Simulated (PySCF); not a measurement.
## Dipole response of Mt⁶⁴⁺ (meitnerium, charge +64)

[Kr] 4d9, 2D determinant. Computed with PySCF 2.14 in an uncontracted even-tempered set (18 s from 10 bohr⁻², ratio 2.5; 14 p from 14 bohr⁻², ratio 2.5; 8 d from 14 bohr⁻², ratio 2.5; 4 f from 64 bohr⁻², ratio 2.7; 3 g from 96 bohr⁻², ratio 2.7), with the spin-free X2C one-electron Hamiltonian (Gaussian nucleus). Coupled (time-dependent) response in atomic units; α is the mean over directions.

```json
{"method": "PBE0", "mean α (bohr³)": "0.003168", "α xx, yy, zz": "0.003437, 0.003437, 0.002631", "C₆ (like pair)": "0.0003953", "S(−4)": "2.380e-06"}
```

S(−4) is the Cauchy moment in α(ω) = α(0) + S(−4) ω² + …

Spin-orbit coupling is absent.

α(iu) at PBE0:

| u (hartree) | α(iu) (bohr³) |
| --- | --- |
| 0 | 0.003168 |
| 5.00 | 0.003111 |
| 10.0 | 0.002958 |
| 20.0 | 0.002529 |
| 30.0 | 0.002115 |
| 40.0 | 0.001780 |
| 50.0 | 0.001521 |
| 75.0 | 0.001095 |
| 100 | 0.0008463 |
| 150 | 0.0005731 |
| 250 | 0.0003302 |

A single London oscillator, α(iu) = α/(1 + u²/ω²), gives C₆ = (3/4) ω α². Matching the computed C₆ needs ω = 4 × 0.0003953 / (3 × 0.003168²) = 52.5 hartree.

For an ion, C₆ is the dispersion term alone; charge-induced terms of lower order in 1/R come first.

The components differ because the open shell of this determinant is not spherical; for a pure term their mean is the scalar polarisability.

Spin-orbit coupling, absent here, splits the open shell strongly.
